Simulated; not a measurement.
Consider the substitution at a C–Se bond: `C[Se]CF` + `[SiH3][SeH]` → `FC[Se][SiH3]` + `C[SeH]`.

Program: an electronic-structure code. Geometries: PBE0-D4/def2-TZVP. ΔE: electronic, gas phase. CBS: MP2 limit from def2 TZ/QZ plus the TZ coupled-cluster correction, frozen cores. DFT in def2-TZVPP. For Se outer-core shells are correlated without core-valence functions, which leaves a few kJ/mol of doubt a bond. Scalar relativity is left out up to krypton. One conformer a species, not always the lowest.

```
             level  ΔE (kcal/mol)  difference from CCSD(T)/CBS
           PBE0-D4            2.4                         -0.3
           ωB97X-V            2.6                         -0.1
           ωB97M-V            2.6                         -0.1
            B2PLYP            2.5                         -0.2
               PBE            2.5                         -0.2
SCS-MP2/def2-TZVPP            2.5                         -0.2
     HF/def2-QZVPP            2.6                         -0.1
      HF/CBS(def2)            2.6                         -0.1
     MP2/CBS(def2)            2.8                          0.1
    CCSD/CBS(def2)            2.7                          0.0
       CCSD(T)/CBS            2.7                            0
```

Largest T1 diagnostic among the species: 0.011.

CCSD(T)/CBS has its own doubt, a few kJ/mol and more with outer-core shells, so smaller differences from it don't rank the levels.

Wall times of runs on species here (6 to 9 atoms): PBE0-D4/def2-TZVPP single point (4 runs), 1.4 to 2.6 s each; B97M-V/def2-TZVPP single point (3 runs), 3.2 to 9 s each; PBE0-D4/def2-TZVP relaxation (4 runs), 6.5 to 32 s each; CCSD(T)/def2-TZVPP single point (4 runs), 10 s to 2.2 min each. They ran on 2 to 4 threads of AMD EPYC 7B13 or Arm Neoverse V1 (where recorded). Some hosts were shared with other jobs. The program was a development build.
